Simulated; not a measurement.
Reactions of C2H7FOSi2, SMILES `C=C[SiH](F)O[SiH3]`.

Gas-phase electronic energies from the program, PBE0-D4/def2-TZVP geometries. CCSD(T)/CBS adds triple-zeta CCSD(T) − MP2 to the extrapolated MP2 energy (def2 sets, frozen cores). This one scheme is used for every species. For Ga outer-core shells are correlated without core-valence functions, which leaves a few kJ/mol of doubt a bond. Scalar relativity is left out up to krypton. Each species was taken in one conformer, which may not be the lowest.

**Question.** Order these by ΔE at CCSD(T)/CBS, lowest first. (Best estimate.)
A. `C=C[SiH](F)O[SiH3]` + `[SiH3]S` → `C=CS[SiH3]` + `F[SiH2]O[SiH3]`
B. `C=C[SiH](F)O[SiH3]` + H–F → `F[SiH](F)O[SiH3]` + `C=C`
C. `C=C[SiH](F)O[SiH3]` + CH₃OH → `C=C[SiH](F)OC` + `O[SiH3]`
D. `C=C[SiH](F)O[SiH3]` + `[Cl][GaH][Cl]` → `C=[CH][Ga]([Cl])[Cl]` + `F[SiH2]O[SiH3]`
E. `C=C[SiH](F)O[SiH3]` + HCl → `F[SiH](Cl)O[SiH3]` + `C=C`

**Answer.** B (-36.1 kcal/mol), E (-23.9 kcal/mol), D (+0.4 kcal/mol), C (+4.6 kcal/mol), A (+12.3 kcal/mol).

Largest T1 diagnostic: 0.012, for `C=CS[SiH3]`.

Wall-clock times of runs on species here: PBE0-D4/def2-TZVP vibrational analysis (13 runs), 1.2 s to 3.6 min each. They ran on 2 to 4 threads of various AMD EPYC, Arm Neoverse and Intel Xeon processors (where recorded), plus one NVIDIA H100 GPU for one of the runs. Some shared hosts and GPUs; development build.
